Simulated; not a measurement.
CH7OSbSi (`[SiH3]C[O][SbH2]`). Total charge 0; spin multiplicity 1. Sb: def2 effective core potential.

```xyz
11

Si   -1.449   -0.246   -0.755
C    -0.265    1.032   -0.017
O     0.576    0.444    0.964
Sb    2.225   -0.462    0.356
H    -2.311   -0.830    0.304
H    -2.302    0.363   -1.812
H    -0.637   -1.339   -1.364
H     0.305    1.523   -0.821
H    -0.834    1.829    0.476
H     2.967   -0.265    1.885
H     1.726   -2.049    0.783
```

Q: What are the harmonic wavenumbers in cm⁻¹ at PBE0-D4/def2-TZVP (finite differences of forces, unscaled)? (An estimate is asked.)

A: the program gave: 43, 82, 142, 193, 249, 481, 526, 597, 639, 676, 741, 848, 859, 915, 936, 945, 1085, 1254, 1293, 1454, 1932, 1964, 2202, 2213, 2237, 2982, 3055.

Q: Is this a minimum?

A: Yes, all 27 modes are real.

Q: Give the ideal-gas thermochemistry at 298.15 K and 1 bar (rigid rotor, harmonic oscillator; point group C1, symmetry number 1).

A: Zero-point energy 182.7 kJ/mol; H(298) − E = 204.8 kJ/mol; entropy 370.9 J/(mol·K), of which translation 174.0, rotation 116.4, vibration 80.6; G(298) − E = 94.2 kJ/mol. Modes under 100 cm⁻¹ are hindered rotations or soft bends, so the harmonic entropy is rough.

Q: And at 400, 500, 600, 800 and 1000 K?

A: 
| T (K) | H − E (kJ/mol) | S (J/mol/K) | G − E (kJ/mol) |
| --- | --- | --- | --- |
| 400 | 217.4 | 407.2 | 54.5 |
| 500 | 231.8 | 439.4 | 12.2 |
| 600 | 247.9 | 468.7 | -33.3 |
| 800 | 284.1 | 520.5 | -132.3 |
| 1000 | 324.1 | 565.1 | -241.0 |

Q: Rotational constants (cm⁻¹)?

A: 0.2871, 0.03817, 0.03551.

Wall-clock times of runs on this molecule (11 atoms): PBE0-D4/def2-TZVP relaxation, 2.2 min; PBE0-D4/def2-TZVP vibrational analysis, 2.3 min. They ran on 4 threads of Arm Neoverse V1 (where recorded). Some hosts were shared, and the program was a development build.
